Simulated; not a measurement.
Problem. Cf27+, 71 electrons, occupied as [Xe] 4f14 5d3 (the NIST ground configuration). Calculated with a radial shooting solver on a logarithmic mesh with Libxc functionals: scalar-relativistic Kohn-Sham, BLYP, spin-polarised, spherical densities, finite nucleus; open shells are filled with parallel spins first (spin-orbit coupling, left out, can overturn this in heavy ions); Fermi nuclear charge, rms radius 5.84 fm (estimated from 0.836 A^(1/3) + 0.57 fm). Some entries of the table are withheld. Estimate them.

| orbital | occ. | eigenvalue (Ry) | <r> (bohr) | r(max) (bohr) |
|---|---|---|---|---|
| 1s up | 1 | -10012.65 | 0.01240 | 0.007212 |
| 1s down | 1 | -10012.65 | 0.01240 | 0.007212 |
| 2s up | 1 | -1962.580 | 0.05199 | 0.04370 |
| 2s down | 1 | -1962.505 | 0.05199 | 0.04370 |
| 2p up | 3 | -1602.475 | 0.04935 | 0.03806 |
| 2p down | 3 | -1602.409 | 0.04935 | 0.03806 |
| 3s up | 1 | -544.6460 | 0.1342 | 0.1242 |
| 3s down | 1 | -544.6129 | 0.1342 | 0.1242 |
| 3p up | 3 | -446.0667 | 0.1399 | 0.1285 |
| 3p down | 3 | -446.0308 | 0.1399 | 0.1285 |
| 3d up | 5 | -368.7296 | 0.1277 | 0.1054 |
| 3d down | 5 | -368.6723 | 0.1277 | 0.1054 |
| 4s up | 1 | -181.4175 | 0.2877 | 0.2750 |
| 4s down | 1 | -181.3478 | 0.2877 | 0.2750 |
| 4p up | 3 | -149.0844 | 0.3120 | 0.2967 |
| 4p down | 3 | -149.0186 | 0.3120 | 0.2967 |
| 4d up | 5 | -119.5073 | 0.3214 | 0.2986 |
| 4d down | 5 | -119.4285 | 0.3213 | 0.2987 |
| 4f up | 7 | -89.38666 | 0.3098 | 0.2550 |
| 4f down | 7 | -89.30476 | 0.3095 | 0.2550 |
| 5s up | 1 | -78.16932 | 0.5642 | 0.5516 |
| 5s down | 1 | -77.82557 | 0.5631 | 0.5505 |
| 5p up | 3 | -66.90371 | (1) | 0.6072 |
| 5p down | 3 | -66.50898 | (2) | 0.6060 |
| 5d up | 3 | (3) | (4) | 0.6565 |
| 5d down | 0 | (5) | (6) | 0.6555 |

Solution. 
(1) 5p up <r> (bohr): 0.6203
(2) 5p down <r> (bohr): 0.6196
(3) 5d up eigenvalue (Ry): -55.62690
(4) 5d up <r> (bohr): 0.6739
(5) 5d down eigenvalue (Ry): -55.21738
(6) 5d down <r> (bohr): 0.6740

The calculation behind this took 0.26 s (wall time) on one thread (processor not recorded).
